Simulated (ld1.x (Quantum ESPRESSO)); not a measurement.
americium, TM semilocal: configuration errors across variants

americium, norm-conserving Troullier–Martins (semilocal form), made with ld1.x (Quantum ESPRESSO) 7.5 (PBE, scalar-relativistic). Core [Xe] 4f14 5d10, reference 5f7 6s2 6p6 6d0 7s1 7p0 (charge +1). Waves: 6s (bound): rc 1.65 bohr; 6p (bound): rc 2.40 bohr; 5f (bound): rc 0.95 bohr; 6d (bound, empty): rc 3.85 bohr. Local part: the d channel. Core correction: none.

Occupied shells without a wave of their own: 7s. They enter only through the test configuration that unscreens the potential.

All-electron excitation energies from the reference (eV): (1) 5f7 6s2 6p6 6d0 7s2 7p0 -6.391; (2) 5f7 6s2 6p6 6d0 7s0 7p0 11.876; (3) 5f6 6s2 6p6 6d0 7s0 7p0 34.568; (4) 5f7 6s2 6p6 6d1 7s1 7p0 -3.672; (5) 5f7 6s2 6p6 6d1 7s0 7p0 2.380; (6) 5f6 6s2 6p6 6d0 7s2 7p0 1.532.

In the semilocal form every listed channel keeps its own potential, so the choice of the local channel does not act on these tests. It acts once the file is put into the separable form.

A semilocal file is local in each channel, so a ghost entry of none says nothing of the separable form that plane-wave codes build from it.

For the base: The 7s level has no wave, so the channel is fitted at the deeper level alone: the likely source of the large errors.

Tests that are not counted but printed errors over 1 eV. “base”: 5f7 6s2 6p6 6d0 7s0 7p1 (solver errors, printed error -2.2 eV). “wave 5f (bound): rc 0.95 bohr becomes 5f (bound): rc 0.90 bohr”: 5f7 6s2 6p6 6d0 7s0 7p1 (solver errors, printed error -2.2 eV). “local potential the s channel”: 5f7 6s2 6p6 6d0 7s0 7p1 (solver errors, printed error -2.2 eV). “all radii scaled by about 0.82 (s 1.34, p 1.96, d 3.14, f 0.78 bohr)”: 5f7 6s2 6p6 6d0 7s0 7p1 (solver errors, printed error -2.1 eV). “wave 6s (bound): rc 1.65 bohr becomes 6s (bound): rc 2.48 bohr”: 5f7 6s2 6p6 6d0 7s2 7p0 (solver errors, printed error -13.3 eV); 5f7 6s2 6p6 6d0 7s0 7p1 (solver errors, printed error +2.9 eV).

3 further variants failed, have other tests or another functional or relativity, and are left out.

The file “wave 6s (bound): rc 1.65 bohr becomes 6s (bound): rc 2.48 bohr” misses its own reference levels by 4.2 eV.

Errors AE − PS in meV (a dash: test not solved or not reliable):

```csv
change,(1),(2),(3),(4),(5),(6),bound ghosts
base,+120,-210,-234,+0.3,-150,+309,none
wave 5f (bound): rc 0.95 bohr becomes 5f (bound): rc 0.90 bohr,+120,-210,-232,+0.4,-150,+311,none
local potential the s channel,+120,-210,-234,+0.3,-150,+309,none
"all radii scaled by about 0.82 (s 1.34, p 1.96, d 3.14, f 0.78 bohr)",+62,-107,-102,+0.5,-78,+172,none
wave 6s (bound): rc 1.65 bohr becomes 6s (bound): rc 2.48 bohr,–,+4893,+2955,+2677,+5818,-8799,not determined
```

Give the same row for: wave 6d (bound): rc 3.85 bohr becomes 6d (bound): rc 3.58 bohr.

+120, -210, -235, -0.1, -152, +309; bound ghosts: none. Not counted: 5f7 6s2 6p6 6d0 7s0 7p1 (solver errors, printed error -2.2 eV).

Timing: 6 timed runs behind this took 4 to 5.8 s of wall time each (median 4.1 s), on one thread (processor not recorded).
